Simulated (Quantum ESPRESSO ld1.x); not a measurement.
Values are calculated unless marked as measured or tabulated.
Mo XXVII, configuration [Ne] 3s2 3p4. Level of theory: scalar-relativistic Kohn-Sham, LDA (Slater exchange, Perdew-Zunger correlation), spin-polarised, spherical densities, point nucleus; open shells are filled with parallel spins first (ld1.x of Quantum ESPRESSO 7.5).

Radial electron density D(r) = 4 pi r^2 rho(r):

r (bohr)  D(r) (e/bohr)   spin D(r)
0.001195          1.150  -0.0000399
0.001347          1.426  -0.0000469
0.001519          1.766  -0.0000540
0.001713          2.184  -0.0000605
0.001931          2.694  -0.0000649
0.002177          3.316  -0.0000647
0.002455          4.071  -0.0000558
0.002768          4.983  -0.0000313
0.003121          6.079   0.0000194
0.003519          7.388    0.000114
0.003967          8.940    0.000278
0.004473          10.77    0.000554
0.005043          12.90     0.00101
0.005686          15.35     0.00173
0.006411          18.16     0.00287
0.007229          21.30     0.00466
0.008151          24.78     0.00741
0.00919           28.55      0.0116
0.01036           32.53      0.0180
0.01168           36.62      0.0275
0.01317           40.67      0.0416
0.01485           44.48      0.0623
0.01674           47.85      0.0922
0.01888           50.55       0.135
0.02129           52.37       0.195
0.024             53.15       0.277
0.02706           52.85       0.389
0.03051           51.57       0.536
0.0344            49.58       0.724
0.03879           47.35       0.955
0.04373           45.48        1.23
0.04931           44.61        1.53
0.05515           45.15        1.82
0.06218           47.43        2.11
0.07011           51.25        2.31
0.07905           55.90        2.38
0.08913           60.17        2.26
0.1005            62.63        1.92
0.1133            62.02        1.39
0.1278            57.71       0.756
0.144             50.08       0.211
0.1624            40.56     -0.0134
0.1831            31.23       0.303
0.2065            24.16        1.27
0.2328            20.50        2.78
0.2625            19.99        4.52
0.2959            21.06        5.99
0.3336            21.66        6.72
0.3762            20.30        6.47
0.4241            16.73        5.37
0.4782            11.89        3.82
0.5392            7.185        2.31
0.6079            3.638        1.17
0.6855            1.517       0.490
0.7729           0.5111       0.166
0.8714           0.1359      0.0445
0.9825          0.02781     0.00920
1.108          0.004246     0.00142
1.249         0.0004672    0.000158

D(r) has 3 maxima, at r = 0.0246, 0.105, 0.328 bohr, and minima at 0.0501, 0.252 bohr, inside which lie 2.05, 10.49 electrons.

Time and hardware: the calculation behind this took 0.72 s of wall time on one thread (processor not recorded).
